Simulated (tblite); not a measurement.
Run record: molecular-dynamics run, `C[C@]1(CC=C1)OC`.

Computed with GFN2-xTB (tblite), gas phase: Langevin dynamics at 600 K from the optimised GFN2-xTB geometry, time step 0.5 fs, friction 0.01 fs⁻¹, 2000 steps. The input is one job of a driver script: a line of settings, then coordinates in Å. «temperature» is in K, «steps» counts time steps and «every» is the stride of the printed frames; «frames» go on to single points.

Command:
```bash
OMP_NUM_THREADS=1 python probes_run.py task.json out
```

Input:
```
{"job": {"kind": "md", "xc": "GFN2-xTB", "basis": "xTB", "temperature": 600, "steps": 2000, "every": 50, "frames": 5}, "charge": 0, "multiplicity": 1}
C      1.900469    -0.966572    -0.461163
O      1.231696    -0.279309     0.568737
C     -0.124171     0.020447     0.325062
C     -0.990237    -1.217493     0.103506
C     -0.673256     0.982029     1.360246
C     -0.923269     1.938166     0.474126
C     -0.383471     1.176059    -0.704413
H      1.586521    -2.014315    -0.523593
H      1.745464    -0.489208    -1.434700
H      2.958883    -0.928646    -0.207535
H     -2.038507    -0.930992     0.101058
H     -0.755208    -1.692780    -0.846384
H     -0.821062    -1.928578     0.909176
H     -0.796871     0.875449     2.420704
H     -1.354366     2.921063     0.534431
H      0.524444     1.598527    -1.131277
H     -1.094057     0.948180    -1.497891
```

Question: Estimate the output. One trajectory will do; the random numbers aren't given.

Answer: 
```
t/fs     T/K      E/eV
    0.0   518.0   -597.23019
   25.0   348.6   -596.49396
   50.0   317.4   -596.17493
   75.0   482.8   -596.18586
  100.0   522.1   -596.55970
  125.0   481.0   -596.26772
  150.0   506.1   -596.30370
  175.0   526.5   -596.44229
  200.0   342.7   -596.22282
  225.0   464.0   -596.08013
  250.0   556.3   -596.36396
  275.0   537.0   -596.25665
  300.0   358.5   -595.93677
  325.0   572.1   -596.10146
  350.0   455.9   -596.01372
  375.0   440.6   -596.10877
  400.0   607.9   -596.36011
  425.0   601.9   -596.10262
  450.0   538.5   -596.05483
  475.0   500.4   -595.46702
  500.0   737.3   -596.02963
  525.0   598.6   -595.86951
  550.0   729.0   -596.02632
  575.0   568.7   -595.91136
  600.0   727.0   -596.20163
  625.0   592.1   -595.89254
  650.0   619.6   -595.88259
  675.0   620.3   -595.97662
  700.0   584.5   -596.14487
  725.0   556.7   -595.76929
  750.0   704.4   -596.15794
  775.0   503.2   -595.93841
  800.0   658.3   -596.14271
  825.0   620.3   -595.57797
  850.0   696.0   -595.80264
  875.0   665.7   -596.01625
  900.0   648.3   -595.83869
  925.0   697.1   -596.07323
  950.0   439.7   -595.70569
  975.0   567.6   -596.15448
 1000.0   497.0   -595.85303
```

E is the potential energy; T comes from the kinetic energy over all 3N coordinates.

Question: Sum up the printed frames.

Answer: 41 frames over 1000 fs. T runs from 317 K (50 fs) to 737 K (500 fs), with a mean of 554 K over all frames and 621 K from 500 fs on. E starts at -597.230 eV, peaks 1.763 eV above that at 475 fs, and averages 1.279 eV above it from 500 fs on.

Question: Give the last frame.

Answer: 0.75 Å rms from the start after alignment:
```
atom  x, y, z in Å
C1      0.684    1.505    1.222
O2     -0.502    1.386    2.054
C3     -1.540    0.746    1.393
C4     -1.336   -0.810    1.446
C5     -2.814    1.060    2.273
C6     -3.271    1.913    1.329
C7     -2.205    1.668    0.402
H8      1.418    2.160    1.742
H9      1.190    0.552    0.799
H10     0.377    2.085    0.280
H11    -2.181   -1.239    0.902
H12    -0.350   -1.042    0.899
H13    -1.285   -1.094    2.570
H14    -3.174    0.782    3.217
H15    -4.014    2.758    1.149
H16    -1.559    2.571    0.149
H17    -2.316    1.161   -0.499
```

Hardware: one thread of an Arm Neoverse N1, shared host with 64 logical CPUs at a one-minute load of 56. Cost: 18 s, 0.18 GiB resident at most.
